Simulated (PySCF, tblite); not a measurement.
Isomers of C6H12F2Si, one GFN2-xTB conformer each. Single-point energies are computed at PBE0/pcSseg-1 (PySCF, gas phase, no added dispersion term), electronic only.

Task: Rank them by PBE0/pcSseg-1 energy, lowest first (kJ/mol).
A. `[CH2:1]=[C:2]([CH3:3])[C@@H:4]([CH3:5])[CH2:6][SiH:7]([F:8])[F:9]` with C1–C2–C4–C5 126°, C2–C4–C6–Si7 54°, C4–C6–Si7–F8 58°
B. `[CH3:1][CH2:2][CH2:3][C@@H:4]([SiH3:5])/[C:6]([F:7])=[CH:8]/[F:9]` with C1–C2–C3–C4 -177°, C2–C3–C4–Si5 174°, C3–C4–C6–F7 -59°
C. `[CH3:1][C@@H:2]([CH2:3][SiH3:4])[CH:5]1[C@H:6]([F:7])[C@H:8]1[F:9]` with C1–C2–C3–Si4 -63°, C1–C2–C5–C6 83°
D. `[CH3:1][CH2:2][CH2:3][Si@@H:4]([F:5])[CH2:6]/[CH:7]=[CH:8]/[F:9]` with C1–C2–C3–Si4 66°, C2–C3–Si4–F5 49°, C3–Si4–C6–C7 63°, Si4–C6–C7–C8 -110°

Result: A (0.0), D (178.6), B (406.2), C (424.9).

As drawn, the lowest has an Si–F bond and a C=C bond outside aromatic rings, which the highest lacks; the highest has a three-membered ring, which the lowest lacks. GFN2-xTB itself gives, in the same order: 0.0, 202.1, 347.0, 340.2. Both levels put the same isomer lowest; measured from each level's own lowest isomer, the values differ by up to 84.7 kJ/mol (C[C@@H](C[SiH3])C1[C@H](F)[C@H]1F: 340.2 against 424.9).

Task: Which frontier levels, dipoles and rotational constants go with these structures?

Result: 
```tsv
SMILES	HOMO (eV, PBE0/pcSseg-1)	LUMO (eV)	dipole (D)	A, B, C (MHz)
C=C(C)[C@@H](C)C[SiH](F)F	-7.49	0.17	3.02	2018, 811.2, 742.9
CCC[Si@@H](F)C/C=C/F	-7.10	0.10	0.76	1917, 618.2, 506.7
CCC[C@@H]([SiH3])/C(F)=C/F	-6.97	0.30	2.73	1287, 938.8, 624.9
C[C@@H](C[SiH3])C1[C@H](F)[C@H]1F	-7.95	0.83	1.06	2426, 662.3, 559.2
```

Task: What happens when harmonic zero-point energies from GFN2-xTB frequencies are added?

Result: 
| SMILES | ZPE (kJ/mol) | electronic (kJ/mol) | with ZPE (kJ/mol) |
| --- | --- | --- | --- |
| C=C(C)[C@@H](C)C[SiH](F)F | 438.0 | 0.0 | 0.0 |
| CCC[Si@@H](F)C/C=C/F | 435.6 | 178.6 | 176.1 |
| CCC[C@@H]([SiH3])/C(F)=C/F | 423.5 | 406.2 | 391.7 |
| C[C@@H](C[SiH3])C1[C@H](F)[C@H]1F | 424.6 | 424.9 | 411.5 |

The zero-point energies span 14.5 kJ/mol. The order is unchanged.

Wall-clock times with 21 atoms in the input: PBE0/pcSseg-1 NMR shielding in PySCF (4 runs), 44 to 78 s each. They ran on one thread of various Arm Neoverse processors. The hosts were shared, so the times are rough.
